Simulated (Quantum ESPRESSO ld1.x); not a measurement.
Results of a calculation; reference values are marked as such.
The radon ion Rn4+, configuration [Hg] 6p2. Level of theory: scalar-relativistic Kohn-Sham, LDA (Slater exchange, VWN5 correlation), spin-polarised, spherical densities, point nucleus; open shells are filled with parallel spins first (ld1.x of Quantum ESPRESSO 7.5).

Normalised radial functions P(r) = r R(r), r in bohr:

r           5p up    5d up    6d up
0.001985   0.0115   0.0001   0.0000
0.00231    0.0146   0.0002   0.0001
0.00269    0.0187   0.0002   0.0001
0.003131   0.0238   0.0003   0.0001
0.003645   0.0302   0.0005   0.0002
0.004244   0.0383   0.0008   0.0003
0.00494    0.0485   0.0011   0.0004
0.005751   0.0610   0.0017   0.0006
0.006695   0.0765   0.0025   0.0010
0.007794   0.0953   0.0038   0.0014
0.009074   0.1178   0.0056   0.0021
0.01065    0.1458   0.0084   0.0032
0.0124     0.1765   0.0123   0.0047
0.01443    0.2108   0.0179   0.0068
0.0168     0.2475   0.0259   0.0098
0.01956    0.2846   0.0370   0.0141
0.02277    0.3188   0.0524   0.0199
0.02651    0.3455   0.0732   0.0278
0.03086    0.3584   0.1005   0.0382
0.03592    0.3503   0.1354   0.0514
0.04182    0.3135   0.1784   0.0677
0.04869    0.2415   0.2286   0.0868
0.05668    0.1317   0.2835   0.1076
0.06598   -0.0121   0.3379   0.1281
0.07743   -0.1852   0.3851   0.1459
0.09014   -0.3441   0.4080   0.1543
0.1049    -0.4617   0.3954   0.1491
0.1222    -0.4992   0.3340   0.1252
0.1422    -0.4251   0.2159   0.0798
0.1656    -0.2304   0.0439   0.0140
0.1928     0.0588  -0.1633  -0.0649
0.2244     0.3769  -0.3705  -0.1428
0.2612     0.6302  -0.5297  -0.2012
0.3041     0.7247  -0.5919  -0.2208
0.354      0.6017  -0.5227  -0.1885
0.4122     0.2665  -0.3158  -0.1029
0.4798    -0.2073   0.0009   0.0234
0.5631    -0.7228   0.3892   0.1715
0.6555    -1.0974   0.7340   0.2913
0.7631    -1.2738   0.9863   0.3576
0.8884    -1.2368   1.1043   0.3476
1.034     -1.0364   1.0825   0.2552
1.204     -0.7584   0.9484   0.0914
1.402     -0.4855   0.7490  -0.1186
1.632     -0.2706   0.5337  -0.3401
1.9       -0.1298   0.3413  -0.5345
2.211     -0.0527   0.1936  -0.6651
2.574     -0.0177   0.0959  -0.7065
2.997     -0.0048   0.0406  -0.6542
3.517     -0.0009   0.0135  -0.5215
4.095     -0.0001   0.0038  -0.3636
4.767     0.0000   0.0008  -0.2176
5.549     0.0000   0.0001  -0.1100
6.46      0.0000   0.0000  -0.0460
7.521     0.0000   0.0000  -0.0155
8.755     0.0000   0.0000  -0.0041

5p up: eigenvalue -171.51 eV, 3 radial nodes at r = 0.0652, 0.187, 0.450 bohr, <r> = 0.869 bohr, 90 % of the charge inside 1.24 bohr. 5d up: eigenvalue -89.743 eV, 2 radial nodes at r = 0.171, 0.480 bohr, <r> = 1.07 bohr, 90 % of the charge inside 1.58 bohr. 6d up (empty): eigenvalue -27.558 eV, 3 radial nodes at r = 0.170, 0.468, 1.29 bohr, <r> = 2.79 bohr, 90 % of the charge inside 3.98 bohr.

Timing: the run behind this took 1.2 s of wall time on one thread of Intel Xeon at 2.6 GHz. The host was shared, so the time is rough.
